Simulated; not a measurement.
Species: pyrazole, C3H4N2, charge 0, multiplicity 1. SMILES: c1cn[nH]c1
Geometry: optimised at B3LYP-D3(BJ)/def2-TZVP.

Quantity: vertical triplet-singlet gap (E(triplet) - E(singlet); each state is the SCF solution reached for its spin; for the triplet the Hartree-Fock reference is unstable and T1 is 0.021), in eV. Cores are frozen in the correlated levels unless marked. Open shells are spin-unrestricted. No spin-orbit coupling. Non-relativistic. 

```tsv
level	program	vertical triplet-singlet gap (eV)
RI-HF/aug-cc-pVTZ	unnamed code	3.49
RI-HF/aug-cc-pVQZ	unnamed code	3.49
SVWN5/def2-TZVPD	unnamed code	5.04
PBE/def2-TZVPD	unnamed code	4.82
r2SCAN/def2-TZVPD	unnamed code	4.63
CAM-B3LYP/def2-TZVPD	unnamed code	4.67
wB97M-V/def2-TZVPD	unnamed code	4.87
wB97X-V/def2-TZVPD	unnamed code	4.80
B2PLYP/def2-TZVPD	unnamed code	4.94
RI-MP2/aug-cc-pVTZ	unnamed code	5.77
RI-MP2/aug-cc-pVQZ	unnamed code	5.79
CCSD/aug-cc-pVDZ	unnamed code	4.78
CCSD/aug-cc-pVTZ	unnamed code	4.73
CCSD(T)/aug-cc-pVDZ	unnamed code	4.90
```
